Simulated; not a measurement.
Harmonic frequencies (cm⁻¹) at PBE0-D4/def2-TZVP from the program: 53, 98, 196, 219, 282, 366, 408, 528, 669, 695, 719, 802, 875, 933, 944, 970, 1000, 1006, 1081, 1113, 1200, 1216, 1314, 1375, 1404, 1432, 1482, 1486, 1506, 2211, 2217, 2267, 2558, 2643, 3033, 3051, 3093, 3130, 3134.

Each molecule was computed in one conformer, which needn't be the lowest.

(1) Which molecule is it?
A. `BN(C)[SiH2]C`
B. `BN([SiH3])CC`
C. `CB(N)C[SiH3]`
D. `BN[SiH](C)C`

## Answers

(1) B.

Wall-clock times of runs on species here: PBE0-D4/def2-TZVP vibrational analysis (4 runs), 3.4 to 7.2 min each. They ran on 4 threads of Arm Neoverse N1 or Arm Neoverse V2 (where recorded). Some shared hosts; development build.
